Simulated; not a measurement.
All-electron atom: Pt+ in [Xe] 4f14 5d9. All-electron calculation, scalar-relativistic Kohn-Sham, r2SCAN, spin-unpolarised, spherical densities, finite nucleus; meta-GGA in the generalised Kohn-Sham scheme; Fermi nuclear charge, rms radius 5.427 fm. Program: a radial shooting solver on a logarithmic mesh with Libxc functionals.

Local quantities along the radius. ELF = 1/(1 + alpha^2) is the electron localisation function; alpha = (tau - tau_W)/tau_unif compares the Pauli kinetic energy density with that of the uniform gas; r v_xc is r times the local exchange-correlation potential (hartree bohr, multiplicative part alone). tau is taken from the large components.

r (bohr),ELF,alpha,r v_xc
0.001925,0.999,0.02884,-0.2184
0.00226,0.999,0.03149,-0.2416
0.002631,0.999,0.03474,-0.2662
0.003087,0.998,0.03923,-0.2947
0.003594,0.998,0.04488,-0.3244
0.004217,0.997,0.05290,-0.3582
0.004949,0.996,0.06405,-0.3945
0.005761,0.994,0.07898,-0.4311
0.006761,0.990,0.1017,-0.4717
0.007871,0.982,0.1339,-0.5122
0.009237,0.967,0.1859,-0.5571
0.01084,0.933,0.2682,-0.6031
0.01262,0.867,0.3919,-0.6397
0.01481,0.740,0.5934,-0.6429
0.01724,0.572,0.8652,-0.5950
0.02023,0.413,1.192,-0.5717
0.02374,0.336,1.405,-0.6386
0.02764,0.352,1.357,-0.7009
0.03243,0.455,1.094,-0.7743
0.03776,0.594,0.8276,-0.9101
0.04431,0.705,0.6465,-1.008
0.05158,0.743,0.5886,-1.065
0.06053,0.699,0.6564,-1.093
0.07104,0.559,0.8875,-1.063
0.0827,0.402,1.221,-1.025
0.09705,0.348,1.369,-0.9812
0.113,0.446,1.115,-1.204
0.1326,0.620,0.7823,-1.414
0.1556,0.716,0.6299,-1.512
0.1811,0.679,0.6872,-1.468
0.2126,0.474,1.052,-1.296
0.2474,0.287,1.578,-1.225
0.2904,0.339,1.395,-1.316
0.338,0.564,0.8796,-1.625
0.3967,0.705,0.6466,-1.788
0.4655,0.699,0.6565,-1.739
0.542,0.580,0.8518,-1.595
0.636,0.390,1.250,-1.361
0.7404,0.315,1.476,-1.318
0.8689,0.422,1.171,-1.375
1.02,0.592,0.8297,-1.412
1.187,0.652,0.7309,-1.400
1.393,0.606,0.8060,-1.334
1.622,0.499,1.001,-1.204
1.903,0.364,1.321,-1.033
2.233,0.242,1.771,-0.8697
2.6,0.148,2.403,-0.6949
3.051,0.074,3.526,-0.5763
3.552,0.031,5.563,-0.4687
4.168,0.010,10.18,-0.3528
4.852,0.002,20.80,-0.2465
5.694,0.000,52.24,-0.1490
6.682,0.000,160.2,-0.07619
7.779,0.000,574.8,-0.03330

On this mesh the ELF has minima near r = 0.024, 0.097, 0.25, 0.74 bohr, which separate the shells, and maxima near 0.052 (0.74), 0.16 (0.72), 0.40 (0.71), 1.2 (0.65).

Time and hardware: the calculation behind this took 0.14 s of wall time on one thread of Arm Neoverse V2. The host was shared with other jobs.
